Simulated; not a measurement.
B+, 4 electrons, occupied as [He] 2s2. All-electron calculation, scalar-relativistic Kohn-Sham, B86b exchange with PBE correlation, spin-unpolarised, spherical densities, finite nucleus; Fermi nuclear charge, rms radius 2.406 fm. Program: a radial shooting solver on a logarithmic mesh with Libxc functionals.

X-ray form factor f0, the Fourier transform of the density (f0(0) = 4):

sin(theta)/lambda (1/angstrom)  f0 (electrons)
0.05                                     3.862
0.1                                      3.500
0.15                                     3.039
0.2                                      2.595
0.25                                     2.236
0.3                                      1.975
0.4                                      1.675
0.5                                      1.519
0.6                                      1.398
0.8                                      1.150
1                                        0.905
1.25                                     0.650
1.5                                      0.462
2                                        0.237

The calculation behind this took 0.03 s (wall time) on one thread (processor not recorded).
